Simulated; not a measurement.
Relaxations of different proposals for one formula. [GaH3]+. Multiplicity 2 throughout.

Atoms are numbered as in this geometry, which each start damages in one way:

```xyz
4

Ga     0.0000     0.0000     0.0000
H      0.6700    -0.4368     1.3475
H     -0.3138     1.5122    -0.2650
H     -0.3563    -1.0755    -1.0825
```
Charge +1, spin multiplicity 2.

Calculation: frozen-core CCSD(T)/def2-TZVP, unrestricted.

```csv
,start,first stationary point,final structure,point group,ΔE (kcal/mol)
A,bond Ga1-H4 stretched by 0.9 A,minimum,same bonds,C2v,0.0
B,all coordinates scaled by 0.88,minimum,same bonds,C2v,0.0
C,bond Ga1-H3 stretched by 0.5 A,minimum,same bonds,C2v,0.0
D,all coordinates scaled by 1.25,"first-order saddle (C2v; mode on H; against the end: Ga–H 1.52/1.66 against 1.53/2.11 Å; sorted bond angles differing by up to 51°, perhaps another electronic state)",same bonds,C2v,0.0
```

A symmetric start tends to keep its symmetry and may stop on a saddle point; such points were followed down their imaginary modes. ΔE is the electronic energy of the final structure above the lowest one found. Bonds are judged by distance (1.2 times the sum of covalent radii, 1.32 for bridging hydrogen, 1.5 where pieces are held stiffly; atoms across a flat four-ring of two O, N, S or halogen bridges, and doubly bridged s-block atoms, are not joined). An optimiser finds the nearest stationary point, so a lower structure may exist.
